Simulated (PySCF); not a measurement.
Input for PySCF:
```python
from pyscf import gto, scf, dft, solvent

mol = gto.M(
    atom='''
B    -0.41023701    1.19426568   -0.10149957
N    -1.44459848    0.37702435    0.10344525
B    -0.97117484   -1.01227288    0.22191269
N     0.41833618   -1.21784367    0.10350344
B     1.39705654   -0.22753701   -0.11654235
N     0.91679554    1.15949459   -0.23403262
H    -2.43314130    0.56327865    0.18286967
H    -1.74987668   -1.85479490    0.40356121
H     0.74637276   -2.17281071    0.18466524
H     2.53627542   -0.43453785   -0.20899286
H     1.58841365    1.89585892   -0.39186958
''',
    basis='6-31g',
    charge=1,
    verbose=4,
)

mf = dft.RKS(mol)
mf.xc = 'pbe0'
mf = mf.ddCOSMO()
mf.with_solvent.eps = 46.826
mf.kernel()
mf.analyze()
```

Question: What does this run give for the HOMO-LUMO gap, nuclear repulsion energy, HOMO energy, number of basis functions, total energy?

Answer: 
The HOMO-LUMO gap comes out as 6.54 eV and the nuclear repulsion energy is 192.0048 Eh. The HOMO energy is -9.75 eV and the number of basis functions comes out as 64. The total energy is -241.461894 Ha.
